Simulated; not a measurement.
`[CH3][In]([F])[SeH]` and `[CH3][Ga]([F])[SeH]` differ in one element.

PBE0-D4/def2-TZVP geometries, multiplicity 1. Each molecule was computed in one conformer, which needn't be the lowest.

Elements past krypton have def2 core potentials. Scalar relativity is left out up to krypton.

| property | `[CH3][In]([F])[SeH]` |
| --- | --- |
| HOMO energy (B3LYP/def2-TZVPP) / eV | -7.09 |
| HOMO energy (ωB97M-V/def2-TZVPP) / eV | -9.47 |
| LUMO energy (PBE0/def2-TZVPP) / eV | -1.30 |
| HOMO–LUMO gap (ωB97M-V/def2-TZVPP) / eV | 9.79 |
| size of the dipole moment (ωB97M-V/def2-TZVPP) / D | 2.94 |
| size of the dipole moment (B3LYP/def2-TZVPP) / D | 2.99 |

**Question.** Give the same properties after the change, and the shifts. (Estimate.)

**Answer.** The calculation gave: 
| property | `[CH3][Ga]([F])[SeH]` | shift |
| --- | --- | --- |
| HOMO energy (B3LYP/def2-TZVPP) / eV | -7.20 | -0.11 |
| HOMO energy (ωB97M-V/def2-TZVPP) / eV | -9.59 | -0.12 |
| LUMO energy (PBE0/def2-TZVPP) / eV | -0.78 | 0.52 |
| HOMO–LUMO gap (ωB97M-V/def2-TZVPP) / eV | 10.50 | 0.71 |
| size of the dipole moment (ωB97M-V/def2-TZVPP) / D | 2.08 | -0.86 |
| size of the dipole moment (B3LYP/def2-TZVPP) / D | 2.11 | -0.88 |

With PBE0 the HOMO falls by 0.12 eV and the LUMO rises by 0.52 eV, so the gap widens by about 0.64 eV. PBE moves the HOMO by -0.11 eV and ωB97M-V by -0.12 eV. Dipoles are sizes alone; their direction can turn.

B3LYP here is the variant with VWN-RPA as its local correlation; programs differ in this.

Spin–orbit coupling is left out; it splits and shifts lone-pair levels of the heavy atoms by tenths of an eV.

Positive LUMOs are unbound, so they and the gaps depend on the basis.

Wall times of runs on species here (8 atoms): PBE0-D4/def2-TZVPP single point (2 runs), 3.3 to 5.5 s each on 2 to 4 threads; PBE0-D4/def2-TZVP vibrational analysis (2 runs), 85 s to 1.9 min each on 2 to 4 threads, plus one NVIDIA H100 GPU for one of the runs. The processor was AMD EPYC 7R13 (where recorded). Some hosts and some GPUs were shared, and the program was a development build.
